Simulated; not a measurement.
Harmonic frequencies (cm⁻¹) at PBE0-D4/def2-TZVP from the program: 103, 167, 228, 316, 403, 530, 659, 797, 930, 1036, 1144, 1315, 2162, 2656, 3129.

Each molecule was computed in one conformer, which needn't be the lowest.

(1) Which molecule is it?
A. `FC(S)[TeH]`
B. `O=CSC=S`
C. `F[SiH]1NCO1`
D. `FC1(F)N[SiH2]1`

## Answers

(1) A.

Wall-clock times of runs on species here: PBE0-D4/def2-TZVP vibrational analysis (4 runs), 2.1 to 4.8 min each. They ran on 2 threads of various Arm Neoverse processors. Shared hosts; development build.
